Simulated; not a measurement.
Values are calculated unless marked as measured or tabulated.
Species: Pa8+. Configuration: [Hg] 6p3 (the NIST ground configuration). Level of theory: scalar-relativistic Kohn-Sham, PBE, spin-polarised, spherical densities, finite nucleus; open shells are filled with parallel spins first (spin-orbit coupling, left out, can overturn this in heavy ions); Fermi nuclear charge, rms radius 5.6995 fm (a radial shooting solver on a logarithmic mesh with Libxc functionals).

Normalised radial functions P(r) = r R(r), r in bohr:

r,5d up,5d down,6p up
0.002709,0.0003,0.0003,0.0119
0.003613,0.0007,0.0007,0.0186
0.004819,0.0016,0.0016,0.0288
0.006428,0.0033,0.0033,0.0440
0.008642,0.0071,0.0071,0.0664
0.01153,0.0147,0.0147,0.0958
0.01537,0.0296,0.0298,0.1316
0.0205,0.0579,0.0582,0.1678
0.02735,0.1080,0.1085,0.1906
0.03648,0.1886,0.1895,0.1771
0.04865,0.3008,0.3021,0.1018
0.06541,0.4239,0.4258,-0.0454
0.08724,0.4822,0.4844,-0.2048
0.1164,0.3738,0.3754,-0.2607
0.1552,0.0317,0.0318,-0.1023
0.207,-0.4342,-0.4362,0.2085
0.2761,-0.6889,-0.6918,0.3716
0.3712,-0.3870,-0.3883,0.1058
0.495,0.3767,0.3790,-0.3843
0.6603,1.0744,1.0796,-0.5286
0.8806,1.2148,1.2196,-0.0335
1.175,0.8379,0.8341,0.6856
1.567,0.3680,0.3579,0.9712
2.106,0.0905,0.0864,0.6578
2.809,0.0116,0.0109,0.2368
3.747,0.0006,0.0006,0.0406
4.997,0.0000,0.0000,0.0027

5d up: eigenvalue -194.27 eV, 2 radial nodes at r = 0.158, 0.434 bohr, <r> = 0.891 bohr, 90 % of the charge inside 1.29 bohr. 5d down: eigenvalue -193.52 eV, 2 radial nodes at r = 0.158, 0.434 bohr, <r> = 0.887 bohr, 90 % of the charge inside 1.28 bohr. 6p up: eigenvalue -111.00 eV, 4 radial nodes at r = 0.0603, 0.172, 0.395, 0.892 bohr, <r> = 1.61 bohr, 90 % of the charge inside 2.25 bohr.

The run behind this took 0.31 s of wall time on one thread (processor not recorded).
